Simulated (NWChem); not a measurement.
|  | SMILES | formula | geometry optimised at |
|---|---|---|---|
| A | C(=C[SiH2]F)(F)F | C2H3F3Si | B3LYP/6-31G* (spherical d) |
| B | FC(F)=C(F)[SiH3] | C2H3F3Si | B3LYP/6-31G* (spherical d) |
| C | F[Si](F)(F)C=C | C2H3F3Si | B3LYP/6-31G* (spherical d) |
| D | F/C=C(/F)[SiH2]F | C2H3F3Si | B3LYP/6-31G* (spherical d) |

Problem. Rank by dipole moment, lowest first, as NWChem gives it at PBE/def2-TZVP. Flexible species stand in one conformer each, which need not be the lowest.

Solution. A (0.63 D), B (1.03 D), D (1.42 D), C (2.57 D)
